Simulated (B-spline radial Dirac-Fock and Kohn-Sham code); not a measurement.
# Photoemission from Sg at 13500 eV, detector at θ = 60°, φ = 180°

System: the free seaborgium atom in the configuration [Rn] 5f14 6d4 7s2 (predicted ground configuration). The computed values come from an atomic code on a B-spline grid: Dirac-Hartree-Slater photoionisation with a Latter tail; cross sections with all multipoles, angular parameters from the dipole term and its interference with E2. Thresholds are orbital energies of the model. For linearly polarised light dσ/dΩ = σ/(4π) [1 + β P₂(cos θ) + (δ + γ cos²θ) sin θ cos φ], with θ from the polarisation vector and φ the angle between the beam and the projection of the electron momentum on the plane normal to the polarisation. The dipole factor is 1 + βP₂ and the non-dipole term is the rest of the bracket. Open shells are filled statistically over j.

Input file task.json (cfg lists n, l and occupation; rrms is the nuclear radius in fm):

```json
{"items": [{
  "Z": 106,
  "q": 0,
  "cfg": [[1, 0, 2], [2, 0, 2], [2, 1, 6], [3, 0, 2], [3, 1, 6], [3, 2, 10], [4, 0, 2], [4, 1, 6], [4, 2, 10], [4, 3, 14], [5, 0, 2], [5, 1, 6], [5, 2, 10], [5, 3, 14], [6, 0, 2], [6, 1, 6], [6, 2, 4], [7, 0, 2]],
  "A": 269,
  "rrms": 5.9666,
  "do": "xps",
  "hv": [51.4, 60, 74.2, 80, 111.0, 116.0, 125.0, 135.0, 163.0, 198.0, 199.0, 211.0, 213.0, 279.0, 460.0, 598.0, 1253.6, 1486.9, 2984.4, 4400.0, 5414.7, 6280.0, 7810.0, 9240.0, 9251.7, 10200.0, 13100.0, 13500.0, 15000]
}]}
```

Command: `python xray2_run.py task.json out`

```
subshell  threshold (eV)   σ (kb)     β      γ       δ  dipole factor  non-dipole term  dσ/dΩ (kb/sr)
      3s          8699.2     3.49  1.54   1.00  -0.012          0.808           -0.206          0.167
   3p1/2          8263.7     5.45  1.51   0.11  -0.011          0.811           -0.014          0.346
   3p3/2          6339.1     11.1  1.59  -0.04   0.041          0.801           -0.027          0.684
   3d3/2          5644.8     8.99  1.33   0.79   0.177          0.833           -0.325          0.364
   3d5/2          5292.6     10.9  1.25   1.06   0.166          0.843           -0.373          0.406
      4s          2413.6     1.18  1.61   0.19  -0.017          0.798           -0.026         0.0728
   4p1/2          2202.9     1.65  1.67   0.10  -0.018          0.791           -0.006          0.103
   4p3/2          1664.2     3.04  1.73   0.21   0.042          0.783           -0.083          0.169
   4d3/2          1330.6     2.11  1.44   1.19   0.143          0.820           -0.381         0.0736
   4d5/2          1238.3     2.55  1.25   1.34   0.151          0.843           -0.420         0.0859
   4f5/2           797.8    0.440  0.87   1.85   0.413          0.891           -0.759        0.00461
   4f7/2           771.0    0.511  0.81   1.86   0.432          0.898           -0.778        0.00491
      5s           590.8    0.359  1.63   0.07  -0.018          0.796            0.000         0.0228
   5p1/2           499.1    0.466  1.69   0.16  -0.018          0.788           -0.019         0.0285
   5p3/2           351.3    0.818  1.76   0.29   0.042          0.780           -0.099         0.0443
   5d3/2           216.3    0.490  1.46   1.27   0.135          0.818           -0.391         0.0166
   5d5/2           194.6    0.584  1.25   1.39   0.147          0.844           -0.429         0.0193
   5f5/2           39.44   0.0752  0.86   1.85   0.406          0.893           -0.752       0.000840
   5f7/2           35.47   0.0856  0.80   1.86   0.426          0.900           -0.771       0.000879
      6s           96.06   0.0801  1.63   0.04  -0.018          0.796           +0.006        0.00511
   6p1/2           65.76   0.0902  1.70   0.17  -0.018          0.788           -0.022        0.00550
   6p3/2           39.22    0.135  1.77   0.31   0.042          0.779           -0.103        0.00728
   6d3/2            7.11   0.0156  1.46   1.28   0.133          0.817           -0.392       0.000528
   6d5/2            5.48   0.0163  1.25   1.40   0.147          0.844           -0.430       0.000537
      7s            8.62  0.00839  1.63   0.04  -0.018          0.796           +0.007       0.000536
```
